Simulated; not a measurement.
`[AlH2][CH2][SiH2][SiH3]` + H–F → `F[SiH2][CH2][AlH2]` + SiH₄  (cleavage of the Si–Si bond)

Computed with an electronic-structure code on PBE0-D4/def2-TZVP structures; ΔE is electronic, products minus reactants. CBS: MP2 limit from def2 TZ/QZ plus the TZ coupled-cluster correction, frozen cores. This one scheme is used for every species. DFT in def2-TZVPP. B3LYP here is the variant with VWN-RPA as its local correlation; programs differ in this. One conformer a species, not always the lowest.

```csv
level,ΔE (kJ/mol),difference from CCSD(T)/CBS
LDA (SPW92),-101.5,32.0
B97M-V,-136.0,-2.5
B3LYP-D4,-139.0,-5.5
r2SCAN0-D4,-131.0,2.5
CAM-B3LYP-D4,-150.3,-16.8
ωB97X-V,-138.2,-4.7
B2PLYP,-151.9,-18.4
BLYP,-154.5,-21.0
PBE0,-121.3,12.2
r2SCAN0,-134.1,-0.6
RPA@PBE/def2-TZVPP,-141.2,-7.7
MP2/def2-SVP,-145.2,-11.7
MP2/def2-TZVPP,-140.8,-7.3
CCSD/def2-TZVPP,-143.2,-9.7
SCS-MP2/def2-QZVPP,-151.1,-17.6
CCSD/CBS(def2),-140.7,-7.2
CCSD(T)/CBS,-133.5,0
```

Largest T1 diagnostic among the species: 0.012.

In def2-TZVPP, CCSD(T) changes the Hartree–Fock value by +51.0 kJ/mol (the triples alone add +7.2 kJ/mol) and MP2 changes it by +46.2 kJ/mol. From BLYP to BHLYP (50 % exact exchange), in def2-TZVPP and without D4, ΔE moves by −9.6 kJ/mol. Leaving LDA and LC-ωPBE aside and taking each functional with its dispersion term where it has one, the values, not all of them listed here, spread over 47.3 kJ/mol, from B2PLYP to revPBE-D4. LDA lies +14.6 kJ/mol from PBE without D4.

CCSD(T)/CBS has its own doubt, a few kJ/mol and more with outer-core shells, so smaller differences from it don't rank the levels.

Wall times of runs on species here (2 to 13 atoms): CCSD(T)/def2-SVP single point (4 runs), 0.15 to 3.6 s each on 2 to 4 threads; LC-wPBE/def2-TZVPP single point (2 runs), 3.5 to 3.9 s each on 2 to 4 threads; CCSD(T)/def2-QZVPP single point (2 runs), 0.75 to 12 s each on 2 threads; PBE0-D4/def2-TZVP vibrational analysis (4 runs), 1.2 s to 3.1 min each on 2 to 4 threads. The processor was Arm Neoverse V1 (where recorded). Some hosts were shared, and the program was a development build.
